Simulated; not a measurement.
Program: an electronic-structure code.

Input file:

```yaml
crystal:
  periodic: [false, false, false]
  atoms:
    - { symbol: C, position_ang: [-0.988582, 0.806619, -0.586053] }
    - { symbol: Sn, position_ang: [0.566554, -0.671575, -0.25763] }
    - { symbol: S, position_ang: [1.846566, -0.131801, 1.769072] }
    - { symbol: H, position_ang: [-0.528741, 1.809025, -0.673613] }
    - { symbol: H, position_ang: [-1.696822, 0.801481, 0.264229] }
    - { symbol: H, position_ang: [-1.536107, 0.567022, -1.518606] }
    - { symbol: H, position_ang: [1.759213, -0.638064, -1.508669] }
    - { symbol: H, position_ang: [-0.112325, -2.259546, -0.098551] }
    - { symbol: H, position_ang: [0.778842, -0.329362, 2.592822] }
basis:
  gaussian: { orbitals: def2-SVP }
hamiltonian:
  xc: pbe
neb:
  order_check: false
  images: 7
  f_tol: 0.05
  max_iterations: 8
  final_atoms:
    - { symbol: C, position: [-0.99638695, 0.81059602, -0.59317779] }
    - { symbol: Sn, position: [0.5593538, -0.67174437, -0.2580524] }
    - { symbol: S, position: [1.85079371, -0.10303304, 1.75371323] }
    - { symbol: H, position: [-1.99228086, 0.32905677, -0.56402466] }
    - { symbol: H, position: [-0.84404612, 1.29100928, -1.57857686] }
    - { symbol: H, position: [-0.93087995, 1.5780389, 0.20109866] }
    - { symbol: H, position: [1.74858618, -0.6650493, -1.51175314] }
    - { symbol: H, position: [-0.11382029, -2.25704121, -0.05905394] }
    - { symbol: H, position: [0.80727849, -0.35803406, 2.59282791] }
  initial_path: idpp
```

Run as:

```bash
$ dft run input.yaml --threads 1 --pin off --max-ram 2048MiB --backend cpu --events-out ev --progress --plain --runs-dir out
```

Question: What happens when this is run?

Answer: The input was rejected before any iteration.

```
Error: 9 input errors — fix all and re-run
  1. invalid value for `neb.final_atoms`: atom 0 takes position alone, and under basis.gaussian position_ang alone
  2. invalid value for `neb.final_atoms`: atom 1 takes position alone, and under basis.gaussian position_ang alone
  3. invalid value for `neb.final_atoms`: atom 2 takes position alone, and under basis.gaussian position_ang alone
  4. invalid value for `neb.final_atoms`: atom 3 takes position alone, and under basis.gaussian position_ang alone
  5. invalid value for `neb.final_atoms`: atom 4 takes position alone, and under basis.gaussian position_ang alone
  6. invalid value for `neb.final_atoms`: atom 5 takes position alone, and under basis.gaussian position_ang alone
  7. invalid value for `neb.final_atoms`: atom 6 takes position alone, and under basis.gaussian position_ang alone
  8. invalid value for `neb.final_atoms`: atom 7 takes position alone, and under basis.gaussian position_ang alone
  9. invalid value for `neb.final_atoms`: atom 8 takes position alone, and under basis.gaussian position_ang alone
```

Time and hardware: the PBE/def2-SVP path search behind this (9 atoms in its input) lasted 0.09 s of wall time on one thread of Intel Xeon at 2.5 GHz (Skylake/Cascade Lake). The host was shared, so the time is rough. The program was a development build.
